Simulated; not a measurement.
Two isomers of C2H5BClF: A = `BC(F)CCl`, B = `CB(Cl)CF`.

Isolated molecules relaxed with PBE0-D4/def2-TZVP; ΔE leaves out vibrations. CCSD(T)/CBS adds triple-zeta CCSD(T) − MP2 to the extrapolated MP2 energy (def2 sets, frozen cores). Functionals use def2-TZVPP. B3LYP here is the variant with VWN-RPA as its local correlation; programs differ in this. One conformer a species, not always the lowest.

(1) Which is lower in electronic energy at CCSD(T)/CBS, and by how much? (Estimate.)

(2) Give E(B) − E(A) in kcal/mol with HF/def2-TZVPP, CCSD(T)/def2-SVP, PBE0-D4, MP2/def2-TZVPP, B3LYP, r2SCAN-D4, B3LYP-D4. (Best estimate.)

(3) Does the order hold for the free energy at 298.15 K (harmonic terms from PBE0-D4)? (An estimate is asked.)

Largest T1 diagnostic: 0.011.

Answers

(1) Computed: B, by 51.5 kcal/mol.

(2) The calculation gave: HF/def2-TZVPP -49.9, CCSD(T)/def2-SVP -54.5, PBE0-D4 -52.7, MP2/def2-TZVPP -53.1, B3LYP -51.7, r2SCAN-D4 -53.7, B3LYP-D4 -51.8. None reverses the order clearly.

(3) Computed: Yes: G(B) − G(A) = -51.4 kcal/mol, for one conformer each. Modes under 60 cm⁻¹, often nearly free rotors, make the harmonic entropy too high.

At CCSD(T), def2-SVP lies −3.0 kcal/mol from the extrapolated value and def2-TZVPP −0.3 kcal/mol. Leaving LDA and LC-ωPBE aside and taking each functional with its dispersion term where it has one, the values, not all of them listed here, spread over 4.4 kcal/mol, from B97M-V to ωB97X-V. LDA lies −1.0 kcal/mol from PBE without D4.

Wall times of runs on species here (10 atoms): LC-wPBE/def2-TZVPP single point (2 runs), 1.2 to 1.9 s each; CCSD(T)/def2-SVP single point (2 runs), 2 to 5.5 s each; wB97X-V/def2-TZVPP single point (2 runs), 4.8 to 6.5 s each; CCSD(T)/def2-TZVPP single point (2 runs), 86 s to 2.2 min each. They ran on 4 threads of Arm Neoverse V1 or Intel Xeon Platinum 8488C (where recorded). Some hosts were shared, so the times are rough. The program was a development build.
